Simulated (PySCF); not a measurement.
Input for PySCF:
```python
from pyscf import gto, scf, mp

mol = gto.M(
    atom='''
C     1.922369    0.444329    0.102332
C     0.534671    0.501369   -0.378714
C    -0.389795   -0.474094    0.393120
C    -1.822350   -0.403519   -0.116075
H     2.597646   -0.301048   -0.270897
H     2.227063    1.019979    0.954784
H     0.130018    1.509443   -0.253950
H     0.487944    0.233533   -1.437771
H    -0.005336   -1.489284    0.278812
H    -0.360876   -0.221881    1.454740
H    -2.455535   -1.094157    0.436844
H    -2.222835    0.600863    0.004426
H    -1.867459   -0.665958   -1.170962
''',
    basis='6-311g**',
    charge=0,
    spin=1,
    verbose=4,
)

mf = scf.UHF(mol)
mf.kernel()

pt = mp.MP2(mf)
pt.kernel()
print('E(MP2) = %.10f' % pt.e_tot)
```

Task: Predict the SCF-reference <S^2> from MP2/6-311G** (PySCF).

Result: 0.763

Task: What MP2 correlation energy does MP2/6-311G** give?

Result: -0.6607 Eh

Task: Predict the total energy from MP2/6-311G**.

Result: -157.3670 Eh

Task: Give the SCF-reference Mulliken (on the basis functions themselves) charges in atom order at the level MP2/6-311G**.

Result: C1 -0.22, C2 -0.19, C3 -0.20, C4 -0.23, H5 0.11, H6 0.11, H7 0.10, H8 0.10, H9 0.09, H10 0.09, H11 0.09, H12 0.08, H13 0.08

These values belong to the state on which the SCF converged, which isn't shown to be the lowest.
